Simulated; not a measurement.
Species: the dysprosium ion Dy2+. Configuration: [Kr] 4d10 4f10 5s2 5p5.75 6p0.25 (fractional occupations, a model configuration).

All-electron calculation, scalar-relativistic Kohn-Sham, LDA (Slater exchange, Perdew-Wang correlation), spin-polarised, spherical densities, finite nucleus; open shells are filled with parallel spins first (spin-orbit coupling, left out, can overturn this in heavy ions); Fermi nuclear charge, rms radius 5.2218 fm. Program: a radial shooting solver on a logarithmic mesh with Libxc functionals.

Energy parts (Ry):
total: -24294.8899
kinetic: 26199.5181
electron-nucleus: -59392.9667
Hartree: 9408.1745
exchange-correlation: -509.6158

Orbitals (lengths in bohr, moments of r in powers of bohr; r(90%) holds 90 % of the orbital's charge):
orbital  occ.  eigenvalue (Ry)   <1/r>  r(90%)
1s up       1        -3940.771   74.49  0.0383
1s down     1        -3940.769   74.49  0.0383
2s up       1        -657.2916   17.31   0.139
2s down     1        -657.2858   17.31   0.139
2p up       3        -583.6784   16.09   0.129
2p down     3        -583.6736   16.09   0.129
3s up       1        -147.1951   6.367   0.344
3s down     1        -147.0759   6.370   0.344
3p up       3        -124.5875   5.971   0.350
3p down     3        -124.4691   5.974   0.349
3d up       5        -95.41510   5.665   0.330
3d down     5        -95.32249   5.669   0.330
4s up       1        -30.09125   2.689   0.762
4s down     1        -29.83985   2.689   0.762
4p up       3        -22.64326   2.466   0.818
4p down     3        -22.39503   2.465   0.819
4d up       5        -12.49211   2.174   0.918
4d down     5        -12.24877   2.171   0.919
5s up       1         -4.82994   1.027    1.86
5s down     1         -4.69411   1.017    1.88
5p up       3         -3.06850  0.8597    2.23
5p down  2.75         -2.96353  0.8478    2.26
4f up       7         -1.48955   1.575    1.48
4f down     3         -1.27565   1.545    1.55
6p up    0.25         -0.82200  0.3066    5.91
6p down     0         -0.78813  0.3027    6.03

The highest occupied level is 6p up at -11.184 eV. The density falls to 0.001 e/bohr^3 at r = 3.59 bohr. Spin moment in Bohr magnetons: 4.5. The electron density at the nucleus is 7.744e+05 e/bohr^3 (large components only).

The calculation behind this took 0.26 s of wall time on one thread (processor not recorded).
